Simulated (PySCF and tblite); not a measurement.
Values are calculated unless marked as measured or tabulated.
System: cyclopropylboronic acid, C₃H₇BO₂, numbered as in [OH:1][B:2]([OH:3])[CH:4]1[CH2:5][CH2:6]1.

Motion: rotation about the B2–O3 bond (torsion O1–B2–O3–H from 0° to 180°, rising). GFN2-xTB gives an electronic barrier of 11.7 kcal/mol and a reaction energy of 3.9 kcal/mol.

BHandHLYP/pcSseg-1 + D3(BJ), IEF-PCM methanol on GFN2-xTB geometries gives 8.6 kcal/mol and k(298 K) = 4.6×10⁷ s⁻¹.

(1) What does PBE0/def2-SVP + D3(BJ) give on GFN2-xTB geometries?

Programs: tblite and PySCF.

Results:

(1) A barrier of 10.3 kcal/mol, 1.7 above the first DFT barrier (from unrounded values), a reaction energy of 3.2 kcal/mol and, with GFN2-xTB thermal terms, ΔG‡(298 K) = 9.1 kcal/mol and k = 2.6×10⁶ s⁻¹ (2 equivalent paths).

Run time: the calculation behind this (13 atoms in its input) needed 85 s of wall time on one thread of Arm Neoverse V2, with a peak memory of 0.72 GiB. The host was shared with other jobs, which can slow a run.
